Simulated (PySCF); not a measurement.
Molecule: SMILES c1cnc[se]1, C3H3NSe.

Atoms are numbered as in `[cH:1]1[cH:2][se:3][cH:4][n:5]1` (H(Xn): hydrogen on atom n).

Geometry PBE0-D3(BJ)/def2-SVP throughout; GIAO in PySCF 2.14.0 with density-fitted response routines, gas phase, one conformer, non-relativistic; equivalent atoms averaged; basis pcSseg-2.

Question: How do the absolute shieldings σ depend on the functional? (ppm; last column core-seconds on shared hosts with different chips, so compare them loosely)

Answer: 
| functional | kind | C4 | C1 | C2 | Se3 | N5 | H(C4) | H(C1) | H(C2) | core-s |
| --- | --- | --- | --- | --- | --- | --- | --- | --- | --- | --- |
| HF | Hartree–Fock | 7.4 | 40.4 | 58.1 | 1256.7 | -122.5 | 21.97 | 23.59 | 24.13 | 16 |
| LDA | LDA | 7.6 | 25.7 | 39.3 | 915.9 | -117.5 | 21.63 | 22.66 | 23.02 | 31 |
| PBE | GGA | 12.4 | 29.8 | 44.1 | 998.2 | -110.1 | 22.04 | 23.10 | 23.54 | 35 |
| BLYP | GGA | 6.2 | 25.4 | 38.3 | 950.0 | -116.8 | 22.27 | 23.36 | 23.80 | 35 |
| BP86 | GGA | 12.0 | 29.9 | 43.6 | 983.1 | -109.7 | 22.11 | 23.17 | 23.61 | 37 |
| OPBE | GGA | 23.6 | 39.6 | 54.5 | 1068.0 | -92.4 | 22.00 | 23.09 | 23.53 | 35 |
| KT2 | GGA | 24.9 | 40.6 | 56.3 | 1113.2 | -91.2 | 22.10 | 23.14 | 23.66 | 37 |
| KT3 | GGA | 24.7 | 41.1 | 56.1 | 1108.5 | -89.0 | 22.25 | 23.34 | 23.85 | 37 |
| B97-D | GGA | 14.8 | 33.7 | 46.5 | 981.1 | -100.6 | 22.28 | 23.39 | 23.83 | 37 |
| B3LYP | global hybrid | 4.9 | 27.6 | 40.5 | 993.2 | -121.5 | 22.13 | 23.34 | 23.74 | 24 |
| PBE0 | global hybrid | 10.8 | 32.5 | 46.8 | 1055.4 | -115.7 | 21.91 | 23.13 | 23.53 | 24 |
| mPW1PW91 | global hybrid | 9.6 | 31.7 | 45.6 | 1041.9 | -117.4 | 21.96 | 23.20 | 23.60 | 24 |
| WP04 | global hybrid | -5.8 | 20.1 | 29.7 | 898.2 | -128.8 | 22.49 | 23.81 | 24.12 | 44 |
| B97-2 | global hybrid | 13.3 | 34.8 | 48.6 | 1045.2 | -108.3 | 22.07 | 23.29 | 23.71 | 25 |
| BHandHLYP | global hybrid | 4.1 | 31.5 | 45.1 | 1075.8 | -125.5 | 21.98 | 23.38 | 23.77 | 26 |
| CAM-B3LYP | range-separated hybrid | 2.1 | 28.4 | 41.3 | 988.6 | -123.6 | 21.95 | 23.28 | 23.63 | 36 |
| wB97X-D | range-separated hybrid | 7.1 | 31.2 | 45.4 | 1018.9 | -120.0 | 21.96 | 23.27 | 23.64 | 34 |
| LC-wPBE | range-separated hybrid | 3.3 | 31.4 | 45.3 | 1014.0 | -118.6 | 21.84 | 23.24 | 23.55 | 45 |

Question: Which nucleus moves most, in ppm?

Answer: Se3 (selenium bonded to 2 C, in a 5-membered ring): from 898.2 ppm with WP04 to 1256.7 ppm with HF. The smallest spread is 0.86 ppm, at H(C4). Proton shifts span only some 12 ppm, so a few tenths of a ppm matter as much there as several ppm in carbon.

Relativistic effects, spin–orbit coupling among them, are left out; they matter for Se and for the light atoms bonded to it.

Hardware for the timed runs behind this: one thread of Arm Neoverse N1 or Arm Neoverse V1. The machines were shared with other jobs.
